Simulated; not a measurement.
Relaxation of Sb2H2 (start arrangement: trans-bent). Method: PBE/def2-TZVP with def2 ECPs, restricted as run.

Input:
```yaml
crystal:
  periodic: [false, false, false]
  atoms:
    - { symbol: Sb, position_ang: [0.0, 0.0, -1.39] }
    - { symbol: Sb, position_ang: [0.0, 0.0, 1.39] }
    - { symbol: H, position_ang: [-1.479, 0.0, -2.24] }
    - { symbol: H, position_ang: [1.479, 0.0, 2.24] }
basis:
  gaussian: { orbitals: def2-TZVP }
hamiltonian:
  xc: pbe
magnetization:
  spin_polarized: false
relax:
  f_tol: 0.004
  max_steps: 150
  escape_saddle: false
```

Output:

```
[...]
integrals: 0.03 GiB planned
854 factors; their error is unknown
mean field: 0.28 GiB planned
mean field evaluation 1: about -13106.1779 eV, gradient 1.2e1 eV
mean field evaluation 2: about -13106.4132 eV, gradient 8.9e0 eV
mean field evaluation 4: about -13106.7582 eV, gradient 6.8e-1 eV
mean field evaluation 8: about -13106.7472 eV, gradient 3.0e-1 eV
mean field evaluation 16: about -13106.7473 eV, gradient 3.2e-5 eV
mean field -13106.74729049 eV, -481.6640788531 hartree, gradient 3.0e-5 eV, S^2 0.000000; 0 other end points of the search recorded, 0 dependent functions left out
the calculation of the forces begins
reference -13106.74732667 eV, -481.6640801828 hartree; 24, 24 occupied and 88, 88 virtual orbitals, 854 factors
relax step   1: F+E_penalty+E_count = -13106.74729049 eV  Δ(F+E_penalty+E_count) = +0.000e0 eV  max|allowed force component| = 2.172e0 eV/Å  Δτ_max = 0.0000 Å  (30 SCF iters, accepted)
these checks for a lower state are left out or cut short: starts, cluster_reference, orbital_swaps, neighbouring_geometries, increment
integrals: 0.03 GiB planned
854 factors; their error is unknown
mean field: 0.28 GiB planned
mean field -13107.34542603 eV, -481.6860599287 hartree, gradient 1.6e-5 eV, S^2 0.000000; 0 other end points of the search recorded, 0 dependent functions left out
the calculation of the forces begins
reference -13107.34546239 eV, -481.6860612650 hartree; 24, 24 occupied and 88, 88 virtual orbitals, 854 factors
relax step   2: F+E_penalty+E_count = -13107.34542603 eV  Δ(F+E_penalty+E_count) = -5.981e-1 eV  max|allowed force component| = 7.770e-1 eV/Å  Δτ_max = 0.1948 Å  (31 SCF iters, accepted)
these checks for a lower state are left out or cut short: starts, cluster_reference, orbital_swaps, neighbouring_geometries, increment
integrals: 0.04 GiB planned
854 factors; their error is unknown
mean field: 0.28 GiB planned
mean field evaluation 32: about -13107.6896 eV, gradient 5.1e-4 eV
mean field -13107.68958337 eV, -481.6987074776 hartree, gradient 2.2e-5 eV, S^2 0.000000; 0 other end points of the search recorded, 0 dependent functions left out
the calculation of the forces begins
reference -13107.68961947 eV, -481.6987088045 hartree; 24, 24 occupied and 88, 88 virtual orbitals, 854 factors
relax step   3: F+E_penalty+E_count = -13107.68958337 eV  Δ(F+E_penalty+E_count) = -3.442e-1 eV  max|allowed force component| = 6.509e-1 eV/Å  Δτ_max = 0.1944 Å  (30 SCF iters, accepted)
these checks for a lower state are left out or cut short: starts, cluster_reference, orbital_swaps, neighbouring_geometries, increment
integrals: 0.04 GiB planned
854 factors; their error is unknown
mean field: 0.29 GiB planned
mean field -13107.81372735 eV, -481.7032696850 hartree, gradient 1.4e-5 eV, S^2 0.000000; 0 other end points of the search recorded, 0 dependent functions left out
the calculation of the forces begins
reference -13107.81376330 eV, -481.7032710061 hartree; 24, 24 occupied and 88, 88 virtual orbitals, 854 factors
relax step   4: F+E_penalty+E_count = -13107.81372735 eV  Δ(F+E_penalty+E_count) = -1.241e-1 eV  max|allowed force component| = 2.826e-1 eV/Å  Δτ_max = 0.1811 Å  (29 SCF iters, accepted)
these checks for a lower state are left out or cut short: starts, cluster_reference, orbital_swaps, neighbouring_geometries, increment
integrals: 0.04 GiB planned
854 factors; their error is unknown
mean field: 0.28 GiB planned
mean field -13107.81958010 eV, -481.7034847695 hartree, gradient 1.3e-5 eV, S^2 0.000000; 0 other end points of the search recorded, 0 dependent functions left out
the calculation of the forces begins
reference -13107.81961605 eV, -481.7034860904 hartree; 24, 24 occupied and 88, 88 virtual orbitals, 854 factors
relax step   5: F+E_penalty+E_count = -13107.81958010 eV  Δ(F+E_penalty+E_count) = -5.853e-3 eV  max|allowed force component| = 7.215e-2 eV/Å  Δτ_max = 0.0097 Å  (30 SCF iters, accepted)
these checks for a lower state are left out or cut short: starts, cluster_reference, orbital_swaps, neighbouring_geometries, increment
integrals: 0.04 GiB planned
854 factors; their error is unknown
mean field: 0.28 GiB planned
mean field -13107.82012189 eV, -481.7035046799 hartree, gradient 1.2e-5 eV, S^2 0.000000; 0 other end points of the search recorded, 0 dependent functions left out
the calculation of the forces begins
reference -13107.82015782 eV, -481.7035060004 hartree; 24, 24 occupied and 88, 88 virtual orbitals, 854 factors
relax step   6: F+E_penalty+E_count = -13107.82012189 eV  Δ(F+E_penalty+E_count) = -5.418e-4 eV  max|allowed force component| = 1.291e-3 eV/Å  Δτ_max = 0.0058 Å  (31 SCF iters, accepted)
integrals: 0.04 GiB planned
854 factors; their error is unknown
mean field: 0.28 GiB planned
mean field evaluation 64: about -13107.8201 eV, gradient 1.4e-5 eV
mean field -13107.82012189 eV, -481.7035046799 hartree, gradient 1.4e-5 eV, S^2 0.000000; 1 other end points of the search recorded, 0 dependent functions left out
the calculation of the forces begins
reference -13107.82015782 eV, -481.7035060004 hartree; 24, 24 occupied and 88, 88 virtual orbitals, 854 factors
Total energy: -13107.82015782 eV, -481.7035060004 hartree
Atom 0 at     0.337885     0.000000    -1.282286 Å, force     0.001292    -0.000000    -0.000871 eV/Å
Atom 1 at    -0.337885     0.000000     1.282286 Å, force    -0.001292    -0.000000     0.000871 eV/Å
Atom 2 at    -1.335981    -0.000000    -1.730529 Å, force    -0.000593     0.000000     0.000251 eV/Å
Atom 3 at     1.335981    -0.000000     1.730529 Å, force     0.000593     0.000000    -0.000251 eV/Å
Dipole moment:    -0.000000     0.000000     0.000000 e Å
```

Vibrations at the relaxed geometry, end of the output:

```
these checks for a lower state are left out or cut short: stability, starts, cluster_reference, orbital_swaps, neighbouring_geometries, increment
integrals: 0.04 GiB planned
854 factors; their error is unknown
mean field: 0.29 GiB planned
mean field -13107.82011981 eV, -481.7035046036 hartree, gradient 9.3e-7 eV, S^2 0.000000; 0 other end points of the search recorded, 0 dependent functions left out
the calculation of the forces begins
reference -13107.82015569 eV, -481.7035059220 hartree; 24, 24 occupied and 88, 88 virtual orbitals, 854 factors
Total energy: -13107.82015974 eV, -481.7035060707 hartree
Atom 0 at     0.337885     0.000000    -1.282285 Å, force     0.001255     0.000000    -0.000821 eV/Å
Atom 1 at    -0.337885     0.000000     1.282285 Å, force    -0.001255     0.000000     0.000821 eV/Å
Atom 2 at    -1.335981     0.000000    -1.730529 Å, force    -0.000598    -0.000000     0.000223 eV/Å
Atom 3 at     1.335981     0.000000     1.730529 Å, force     0.000598    -0.000000    -0.000223 eV/Å
Dipole moment:     0.000000    -0.000000    -0.000000 e Å
Vibrations: 220.98 423.50 514.05 633.30 1849.14 1862.95 cm⁻¹, zero-point energy 0.341200 eV
```

Outcome: the network of the start is kept, and the end is a trans-bent chain H–Sb–Sb–H; minimum. Spin–orbit coupling is left out, which matters for heavy atoms. Bonds are judged by distance (1.2 times the sum of covalent radii, 1.32 for bridging hydrogen, 1.5 where pieces are held stiffly; atoms across a flat four-ring of two O, N, S or halogen bridges, and doubly bridged s-block atoms, are not joined).
